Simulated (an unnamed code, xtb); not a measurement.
# C3HF2NO: 4 structures ranked

4 gas-phase structures of C3HF2NO, from a drawn sample of its isomers (lower ones may exist). Each was relaxed with GFN2-xTB:

A. `Fc1conc1F`, a singlet
B. `Fc1cnc(F)o1`, a singlet
C. `Fc1ncoc1F`, a singlet
D. `Fc1cnoc1F`, a singlet

Problem. Which do you expect lowest at r2SCAN-D4/def2-SVP, and how would the others follow?

Solution. Calculated order at r2SCAN-D4/def2-SVP: B (0.0), C (4.5), A (32.5), D (33.1) kcal/mol. Less than 1 kcal/mol parts A and D, so the order within that pair means little.

Energies above the lowest of each column, in kcal/mol; the last columns are at PBE-D3(BJ)/def2-SVP geometries and were run for some of them only (a dash: not run or not comparable):

```tsv
structure	GFN2-xTB	HF/STO-3G	r2SCAN-D4/def2-SVP	PBE-D3(BJ)/def2-SVP	CCSD(T)/def2-SVP + ΔMP2/def2-TZVPP
B	0.0	0.0	0.0	0.0	0.0
C	4.4	4.8	4.5	3.9	4.3
A	31.0	20.8	32.5	30.0	30.4
D	32.5	19.3	33.1	–	–
```

Every level run on B puts it lowest or level with the lowest. Frequencies (PBE-D3(BJ)/def2-SVP) were run for A, B, C alone. ΔMP2 is the change of the MP2 energy from the smaller to the larger basis.

Over these structures GFN2-xTB departs from r2SCAN-D4/def2-SVP by 0.5 kcal/mol on average once a common shift is removed. The r2SCAN-D4/def2-SVP energy: about 1.3 s on a shared host (unnamed code, xtb 6.7.1).

Hardware used for the timed runs behind this: 2 threads of Intel Xeon at 2.7 GHz. The machines were shared with other jobs. The unnamed code was a development build.
